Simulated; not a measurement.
The numbers below are computed, except where a source is named.
Bk2+, 95 electrons, occupied as [Rn] 5f8 7p1 (not the ground configuration). Code: a radial shooting solver on a logarithmic mesh with Libxc functionals. Model: Dirac Kohn-Sham, LDA (Slater exchange, Perdew-Wang correlation), spin-unpolarised, spherical densities, finite nucleus; open shells fill j = l - 1/2 first; Fermi nuclear charge, rms radius 5.82 fm (estimated from 0.836 A^(1/3) + 0.57 fm). Some entries of the table are withheld. Estimate them.

orbital,occ.,eigenvalue (eV),<1/r> (bohr^-1),r(max) (bohr)
1s1/2,2,-131625.0,134.9,0.007368
2s1/2,2,-25108.98,34.55,0.04475
2p1/2,2,-24297.04,34.59,0.03138
2p3/2,4,-19306.19,24.23,0.04099
3s1/2,2,-6459.666,12.49,0.1267
3p1/2,2,-6080.564,12.42,0.1167
3p3/2,4,-4914.865,9.673,0.1357
3d3/2,4,-4310.463,9.580,0.1038
3d5/2,6,-4081.194,9.057,0.1088
4s1/2,2,-1709.698,5.366,0.2811
4p1/2,2,-1534.498,5.263,0.2763
4p3/2,4,-1222.247,4.315,0.3125
4d3/2,4,-942.7242,4.143,0.2993
4d5/2,6,-886.3831,3.958,0.3095
4f5/2,6,-517.8356,3.712,0.2596
4f7/2,8,-502.5025,3.643,0.2640
5s1/2,2,-404.2570,(1),0.5752
5p1/2,2,-333.0300,2.315,0.5881
5p3/2,4,-253.9303,1.955,0.6615
5d3/2,4,-149.1051,1.736,0.7048
5d5/2,6,-137.3142,1.663,0.7283
6s1/2,2,-74.3791,1.020,(2)
6p1/2,2,-53.0741,0.9087,1.309
6p3/2,4,-40.1149,0.7572,1.512
5f5/2,6,(3),1.150,0.8848
5f7/2,2,(4),1.118,0.9027
7p1/2,1,-13.2768,0.3347,3.395
7p3/2,0,-11.4749,0.2953,3.892

Answer. 
(1) 5s1/2 <1/r> (bohr^-1): 2.425
(2) 6s1/2 r(max) (bohr): 1.209
(3) 5f5/2 eigenvalue (eV): -24.8357
(4) 5f7/2 eigenvalue (eV): -23.2715

Cost: the calculation behind this took 0.23 s (wall time) on one thread (processor not recorded).
